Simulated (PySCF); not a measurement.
Isomers of C4H3F3O2.

All values: CAM-B3LYP/def2-SVPD (PySCF) at GFN2-xTB geometries, gas phase, one conformer each. Core orbitals are frozen in the response; Δα² is half the sum of the squared differences of the principal polarisabilities.

Question: Rank by HOMO energy, highest first.
A. `[CH3:1][O:2][C:3](=[O:4])[C:5]([F:6])=[C:7]([F:8])[F:9]` with C1–O2–C3–O4 0°, O2–C3–C5–F6 0°
B. `O=C1OC[C@H]1C(F)(F)F`
C. `FC([C@@H]1C(=O)CO1)(F)F`

Answer: A (-9.51 eV), C (-9.98 eV), B (-10.41 eV).

Question: Rank by polarisability anisotropy Δα, lowest first.
A. `[CH3:1][O:2][C:3](=[O:4])[C:5]([F:6])=[C:7]([F:8])[F:9]` with C1–O2–C3–O4 0°, O2–C3–C5–F6 0°
B. `[O:1]=[C:2]([OH:3])/[CH:4]=[CH:5]/[C:6]([F:7])([F:8])[F:9]` with O1–C2–O3–H 0°, O1–C2–C4–C5 0°
C. `O=C1OC[C@H]1C(F)(F)F`

Answer: C (2.13 Å³), B (4.88 Å³), A (5.52 Å³).

All values together:

```json
{"SMILES": "O=C1CO[C@@H]1C(F)(F)F", "μ (D)": "2.40", "HOMO (eV)": "-9.98", "LUMO (eV)": "-0.62", "α (Å³)": "7.96", "Δα (Å³)": "1.91"}
{"SMILES": "O=C1OC[C@H]1C(F)(F)F", "μ (D)": "3.94", "HOMO (eV)": "-10.41", "LUMO (eV)": "0.47", "α (Å³)": "7.90", "Δα (Å³)": "2.13"}
{"SMILES": "O=C(O)/C=C/C(F)(F)F", "μ (D)": "2.40", "HOMO (eV)": "-10.38", "LUMO (eV)": "-1.27", "α (Å³)": "8.76", "Δα (Å³)": "4.88"}
{"SMILES": "COC(=O)C(F)=C(F)F", "μ (D)": "1.89", "HOMO (eV)": "-9.51", "LUMO (eV)": "-0.43", "α (Å³)": "8.88", "Δα (Å³)": "5.52"}
```

Conformers: `[O:1]=[C:2]([OH:3])/[CH:4]=[CH:5]/[C:6]([F:7])([F:8])[F:9]` with O1–C2–O3–H 0°, O1–C2–C4–C5 0°; `[CH3:1][O:2][C:3](=[O:4])[C:5]([F:6])=[C:7]([F:8])[F:9]` with C1–O2–C3–O4 0°, O2–C3–C5–F6 0°.

Run times: 4 timed runs behind this (TDDFT CAM-B3LYP/def2-SVPD; inputs of 12 atoms) took 38 to 56 s of wall time each, on one thread (processor not recorded).
